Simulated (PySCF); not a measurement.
Task: Write Cartesian coordinates for `C[N]=[Mo-]([Cl])([Cl])([Cl])[Cl]` ([Mo(NMe)Cl4]-) [radical] as optimised with PBE0-D3(BJ)/def2-SVP. (Charge -1 and doublet state.)

Result: 
```
atom  x, y, z in Å
Mo1    0.018    0.017   -1.289
N2     0.002   -0.004    0.393
C3    -0.021   -0.022    1.797
H4    -1.050    0.121    2.170
H5     0.355   -0.988    2.180
H6     0.613    0.784    2.207
Cl7    2.331    0.023   -1.850
Cl8    0.021    2.330   -1.844
Cl9   -2.290    0.022   -1.868
Cl10   0.022   -2.283   -1.895
```

Any rigid rotation of these coordinates is as good. Atoms count from 1 in this order. Mo1 (molybdenum bonded to 4 Cl and N) is square pyramidal (τ5 = (β − α)/60° = 0.01 from the two widest angles, 152.3° and 151.7° (0 for a square pyramid, 1 for a trigonal bipyramid)). All 4 Cl–Mo bonds measure 2.378 to 2.380 Å.

Bonds between heavy atoms (Å): Mo1–N2 1.682, Mo1–Cl7 2.380, Mo1–Cl8 2.379, Mo1–Cl9 2.379, Mo1–Cl10 2.378, N2–C3 1.405.

The calculation used PBE0-D3(BJ)/def2-SVP geometry optimisation, gas phase, def2 core potentials past Kr in PySCF 2.14.0.

Point group: near Cs, missed by 0.22 Å at most; the miss may be what the optimiser left on a soft mode. PBE0-D3(BJ)/def2-SVP frequencies: not computed here. ⟨S²⟩ = 0.763 (exact for a doublet: 0.75). The geometry's basis has no diffuse functions, a weakness for an anion.

For an open-shell metal species like this, the optimisation's SCF solution wasn't tested for stability and no frequencies at its level were run, so a lower state or another shape may exist.

Timing: the PBE0-D3(BJ)/def2-SVP geometry optimisation behind this (10 atoms in its input) took 2 min on one thread (processor not recorded).
